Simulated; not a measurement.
`[BH2][AlH][CH3]` + `C=C(F)BO` → `[BH2][AlH][BH]O` + `C=C(C)F`  (formal exchange of groups at the Al–C bond)

Isolated molecules relaxed with PBE0-D4/def2-TZVP; ΔE leaves out vibrations. CBS: MP2 limit from def2 TZ/QZ plus the TZ coupled-cluster correction, frozen cores. DFT in def2-TZVPP. Each species was taken in one conformer, which may not be the lowest.

`[BH2][AlH][CH3]`:

Cartesian coordinates in Å:
```
B -0.547 1.234 1.514
Al -0.643 0.111 -0.280
C 0.841 -0.983 -0.945
H -0.868 0.789 2.583
H -0.174 2.375 1.557
H -1.992 0.135 -1.138
H 1.767 -0.872 -0.376
H 0.561 -2.042 -0.922
H 1.055 -0.746 -1.993
```

`C=C(F)BO`:

```xyz
9

C     0.255    1.317    0.832
C     0.321    0.098    0.314
F     1.304   -0.742    0.739
B    -0.630   -0.504   -0.763
O    -0.448   -1.763   -1.203
H    -0.527    1.982    0.492
H     0.954    1.669    1.581
H    -1.531    0.138   -1.213
H     0.303   -2.195   -0.780
```

`[BH2][AlH][BH]O`:

Z-matrix (Å, degrees):
```
B
Al 1 2.113
H 1 1.201 2 122.9
H 1 1.202 2 123.0 3 178.5
B 2 2.153 1 122.9 3 -91.7
H 2 1.602 1 118.1 3 90.7
O 5 1.357 2 119.3 1 87.2
H 5 1.212 2 123.3 1 -92.5
H 7 0.962 5 113.8 2 179.7
```

`C=C(C)F`:

Z-matrix (Å, degrees):
```
C
C 1 1.480
H 1 1.093 2 110.3
H 1 1.093 2 110.3 3 118.5
H 1 1.089 2 110.7 3 -120.7
F 2 1.347 1 111.9 3 -59.2
C 2 1.321 1 128.8 3 120.8
H 7 1.082 2 120.9 1 180.0
H 7 1.080 2 120.0 1 -0.0
```

```json
{"level": "LDA (SPW92)", "ΔE (kJ/mol)": "76.4"}
{"level": "B97M-V", "ΔE (kJ/mol)": "88.4"}
```

Task: What does CCSD(T)/CBS give? (Estimate.)

Result: the program gave: +85.1 kJ/mol. The listed levels differ from it by -8.7, 3.3 kJ/mol.

Task: What do rigid-rotor, harmonic-oscillator terms from PBE0-D4/def2-TZVP frequencies (298.15 K, 1 bar) make of the CCSD(T)/CBS value? (An estimate is asked.)

Result: the program gave: ΔZPE = +3.8 kJ/mol, ΔH = +88.5 kJ/mol, ΔS = -5 J/(mol·K), ΔG = +90.1 kJ/mol. Modes under 50 cm⁻¹ make the entropy rough.

Largest T1 diagnostic among the species: 0.014.

Leaving LDA and LC-ωPBE aside and taking each functional with its dispersion term where it has one, the values, not all of them listed here, spread over 12.7 kJ/mol, from revPBE-D4 to B97M-V. At CCSD(T), def2-SVP lies −7.8 kJ/mol from the extrapolated value and def2-TZVPP −1.9 kJ/mol.

CCSD(T)/CBS has its own doubt, a few kJ/mol and more with outer-core shells, so smaller differences from it don't rank the levels.

Wall-clock times of runs on species here (9 atoms): revPBE-D4/def2-TZVPP single point (4 runs), 1.1 to 2.4 s each; LC-wPBE/def2-TZVPP single point (4 runs), 1.3 to 5.5 s each; PBE0-D4/def2-TZVPP single point (4 runs), 1.4 to 3.1 s each; B97M-V/def2-TZVPP single point (4 runs), 4.1 to 10 s each; PBE0-D4/def2-TZVP relaxation (4 runs), 11 to 29 s each; PBE0-D4/def2-TZVP vibrational analysis (4 runs), 53 s to 2.2 min each. They ran on 2 to 4 threads of various Arm Neoverse and Intel Xeon processors. The hosts were shared, so the times are rough. The program was a development build.
